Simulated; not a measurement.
A nudged elastic band was laid between two geometries of CHFGeN (5 atoms, charge 0, multiplicity 2).

Method: UKS PBE-D4/def2-SVP.

```yaml
movable_images: 7
climbing_image: yes
spring: 5.0 eV/Å²
optimiser: quadratic models (default)
start_path: through a guess of the saddle point
force_threshold: 0.03 eV/Å
iteration_limit: 60
end_points: relaxed
```

Initial state:

```xyz
5
Properties=species:S:1:pos:R:3
N 0.970 -1.519 1.498
C 0.558 -0.785 0.677
Ge 0.027 0.348 -0.805
F -1.689 0.036 -1.031
H 0.184 1.847 -0.382
```

Final state:

```xyz
5
Properties=species:S:1:pos:R:3
N 1.099 -1.595 1.322
C 0.516 -0.760 0.735
Ge -0.528 0.675 -0.049
F -1.481 -0.087 -1.316
H 0.443 1.694 -0.733
```

Q: Which bonds break or form, and what moves?

A: No bond is made or broken. The height of Ge3 over the plane of its neighbours goes from -0.64 to 0.64 Å. The two ends are copies of one structure, up to a mirror image or an exchange of like atoms. The height can change sign by an inversion or by a turn that exchanges like atoms.

Q: Give the energies along the band, and the barrier.

A: The run converged. The highest image is number 4 of 0 to 8, 65.2 kJ/mol above the ends, which have the same energy within 2 meV. A vibrational analysis at the climbing image gives one clearly imaginary mode, 711i cm⁻¹: a first-order saddle point.

| image | path coordinate (Å) | energy (kJ/mol) | height of Ge3 over the plane of its neighbours (Å) |
| --- | --- | --- | --- |
| 0 | 0.00 | 0.0 | -0.64 |
| 1 | 0.18 | 2.6 | -0.57 |
| 2 | 0.36 | 16.0 | -0.41 |
| 3 | 0.53 | 45.8 | -0.21 |
| 4 | 0.71 | 65.2 | 0.00 |
| 5 | 0.89 | 46.1 | 0.20 |
| 6 | 1.07 | 16.1 | 0.41 |
| 7 | 1.25 | 2.6 | 0.57 |
| 8 | 1.42 | 0.0 | 0.64 |

Q: What is the geometry of the highest image?

A: 
```xyz
5
Properties=species:S:1:pos:R:3:forces:R:3
N 1.039 -1.622 1.450 -0.01 0.00 -0.01
C 0.546 -0.816 0.740 0.02 0.00 0.01
Ge -0.187 0.481 -0.369 0.01 -0.01 -0.01
F -1.621 -0.019 -1.233 -0.01 0.00 0.00
H 0.273 1.903 -0.629 0.00 0.00 0.00
```

Q: What are the harmonic wavenumbers there?

A: 711i, 134, 303, 335, 531, 663, 712, 2137, 2223 cm⁻¹.

The run took 42 s on 2 threads of AMD EPYC 9R14 (Zen 4), on a shared host, peak memory 0.18 GiB.
